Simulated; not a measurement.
`CN1C[SiH]1F` + H₂O → `CN1C[SiH]1O` + H–F  (formal hydrolysis of the Si–F bond)

Gas-phase electronic energies from the program, PBE0-D4/def2-TZVP geometries. CCSD(T)/CBS adds triple-zeta CCSD(T) − MP2 to the extrapolated MP2 energy (def2 sets, frozen cores). This one scheme is used for every species. Functionals use def2-TZVPP. Each species was taken in one conformer, which may not be the lowest.

```
      species  PBE0 energy (Eh)
`CN1C[SiH]1F`        -523.66640
          H₂O         -76.38081
`CN1C[SiH]1O`        -499.64014
          H–F        -100.39405
```

**Question.** Work out ΔE.

**Answer.** ΔE = (-499.64014) + (-100.39405) − (-523.66640) − (-76.38081) = 0.01302 Eh = +34.2 kJ/mol. CCSD(T)/CBS gives +32.9 kJ/mol.

Largest T1 diagnostic among the species: 0.012.

In def2-TZVPP, CCSD(T) changes the Hartree–Fock value by −8.4 kJ/mol (the triples alone add −1.6 kJ/mol) and MP2 changes it by −10.1 kJ/mol. Leaving LDA and LC-ωPBE aside and taking each functional with its dispersion term where it has one, the values, not all of them listed here, spread over 6.6 kJ/mol, from revPBE-D4 to B97M-V. LDA lies −4.3 kJ/mol from PBE without D4.

Wall-clock times of runs on species here (2 to 12 atoms): revPBE-D4/def2-TZVPP single point (4 runs), 0.15 to 1.8 s each; PBE0-D4/def2-TZVP vibrational analysis (4 runs), 0.8 s to 2.1 min each. They ran on 2 to 4 threads of Arm Neoverse V2 or Intel Xeon 6985P-C (where recorded). Some hosts were shared, and the program was a development build.
